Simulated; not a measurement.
Geometry optimisation, RKS PBE0-D4/def2-SVP.

Input file:

```yaml
crystal:
  periodic: [false, false, false]
  atoms:
    - { symbol: Ga, position_ang: [0.004111, -0.152213, -0.141974] }
    - { symbol: Cl, position_ang: [0.005056, -0.476702, 2.058863] }
    - { symbol: C, position_ang: [1.79922, -0.076145, -0.907999] }
    - { symbol: H, position_ang: [2.130809, -1.091688, -1.179652] }
    - { symbol: H, position_ang: [1.823112, 0.544139, -1.818165] }
    - { symbol: H, position_ang: [2.507578, 0.32621, -0.169855] }
    - { symbol: C, position_ang: [-1.786789, -0.071966, -0.918266] }
    - { symbol: H, position_ang: [-2.328751, -1.006535, -0.703237] }
    - { symbol: H, position_ang: [-2.345116, 0.749921, -0.443969] }
    - { symbol: H, position_ang: [-1.768439, 0.089271, -2.007298] }
    - { symbol: H, position_ang: [0.053916, 2.481817, 0.719396] }
    - { symbol: H, position_ang: [0.060493, 1.964992, 1.224056] }
basis:
  gaussian: { orbitals: def2-SVP }
hamiltonian:
  xc: pbe0
  dispersion: d4
relax:
  f_tol: 0.03
  max_steps: 50
```

Run as:

```bash
$ dft run input.yaml --threads 4 --pin off --max-ram 5120MiB --backend cpu --events-out ev --progress --plain --runs-dir out
```

Question: Where does it end, and by what steps?

Answer: It converged. The force dipped under the threshold on the way, but the program's further checks kept it going. After 13 steps the energy has fallen by 0.080 eV; H10 moved furthest, 0.41 Å.

```csv
step,energy less start (eV),largest force component (eV/Å),accepted
0,0.0000,1.245,yes
1,-0.0680,0.262,yes
2,-0.0718,0.124,yes
3,-0.0755,0.072,yes
4,-0.0763,0.280,yes
5,-0.0781,0.078,yes
6,-0.0767,0.112,no
7,-0.0785,0.008,yes
8,-0.0787,0.016,yes
9,-0.0789,0.064,yes
10,-0.0792,0.036,yes
11,-0.0796,0.027,yes
12,-0.0796,0.087,yes
13,-0.0800,0.029,yes
```

```xyz
12
Properties=species:S:1:pos:R:3
Ga 0.004 -0.186 -0.065
Cl -0.005 -0.700 2.059
C 1.791 -0.088 -0.854
H 2.129 -1.105 -1.114
H 1.803 0.520 -1.771
H 2.507 0.326 -0.130
C -1.780 -0.035 -0.850
H -2.207 -1.043 -0.978
H -2.446 0.522 -0.173
H -1.763 0.461 -1.832
H 0.064 2.456 0.359
H 0.059 2.153 1.060
```

Whether the end is a true minimum wasn't checked by a vibrational analysis.

The run took 27 s on 4 threads of Arm Neoverse V2, on a shared host, peak memory 0.3 GiB.
